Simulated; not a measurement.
Reactions of CH$_{7}$FO$_{3}$Si$_{2}$ (`C[SiH](O)O[SiH](O)F`).

Gas-phase electronic energies from the program, PBE0-D4/def2-TZVP geometries. CCSD(T)/CBS adds triple-zeta CCSD(T) − MP2 to the extrapolated MP2 energy (def2 sets, frozen cores). This one scheme is used for every species, atoms too. Functionals use def2-TZVPP. B3LYP here is the variant with VWN-RPA as its local correlation; programs differ in this. No spin–orbit coupling; open shells (•) take unrestricted orbitals. Spin–orbit coupling would lower the free atoms: a little for C, F, O, Si. Bonds to Br are less sure, by a few kJ/mol each and by 10 to 20 or more in all where they break to atoms, as the def2 sets lack core-valence functions. Scalar relativity is left out up to krypton. One conformer a species, not always the lowest.

```
                                                                                     reaction  B3LYP-D4 (kcal/mol)  PBE0-D4 (kcal/mol)  PBE-D4 (kcal/mol)
                                          `C[Si@H](O)O[Si@@H](O)F` → `CO[SiH](O)F` + `O[SiH]`                 99.5               102.7               97.7
                                 `C[Si@H](O)O[Si@@H](O)F` + PH₃ → `C[SiH](O)P` + `O[SiH](O)F`                 29.1                25.4               23.7
                                `C[Si@H](O)O[Si@@H](O)F` + HBr → `C[SiH](O)Br` + `O[SiH](O)F`                  8.0                 5.3                4.8
                                     `C[Si@H](O)O[Si@@H](O)F` → C• + F• + 7 H• + 3 O• + 2 Si•               1351.3              1342.2             1366.3
           `C[Si@H](O)O[Si@@H](O)F` + `C[Si](O)(O)O` → `C[SiH](O)O[Si](C)(O)O` + `O[SiH](O)F`                  1.3                 1.5                1.7
                                    `C[Si@H](O)O[Si@@H](O)F` → `[CH3]`• + `O[SiH]O[SiH](O)F`•                 95.2                97.1               96.3
`C[Si@H](O)O[Si@@H](O)F` + `CN([SiH3])[SiH2]Cl` → `C[SiH](O)O[SiH2]O` + `CN([SiH2]F)[SiH2]Cl`                  4.5                 4.8                4.5
       `C[Si@H](O)O[Si@@H](O)F` + `C=C[SiH](O)O` → `C=C[Si@@H](O)O[Si@@H](C)O` + `O[SiH](O)F`                  0.8                 0.9                1.1
                                           `C[Si@H](O)O[Si@@H](O)F` → `C[SiH](O)O` + `O[Si]F`                 65.3                67.2               61.6
                         `C[Si@H](O)O[Si@@H](O)F` + `C=C` → `C=C[Si@@H](O)O[Si@@H](C)O` + H–F                 38.2                36.0               35.3
```

(1) Give the CCSD(T)/CBS values in the same order. (Best estimate.)

Largest T1 diagnostic: 0.016, for `O[SiH]`.

Results:

(1) Computed: 102.7, 28.4, 6.7, 1366.9, 1.5, 101.1, 4.4, 1.0, 67.7, 37.6 kcal/mol.

Wall-clock times of runs on species here (2 to 18 atoms): PBE-D4/def2-TZVPP single point (21 runs), 0.2 to 8.5 s each on 2 to 4 threads, plus one NVIDIA H100 GPU for 5 of the runs; B3LYP-D4/def2-TZVPP single point (21 runs), 0.25 to 14 s each on 2 to 4 threads, plus one NVIDIA H100 GPU for 5 of the runs; CCSD(T)/def2-TZVPP single point (21 runs), 0.25 s to 2.3 min each on 2 to 4 threads, plus one NVIDIA H100 GPU for 7 of the runs; PBE0-D4/def2-TZVP vibrational analysis (14 runs), 1.2 s to 2.1 min each on 2 to 4 threads. They ran on various AMD EPYC and Arm Neoverse processors (where recorded). Some hosts and some GPUs were shared with other jobs. The program was a development build.
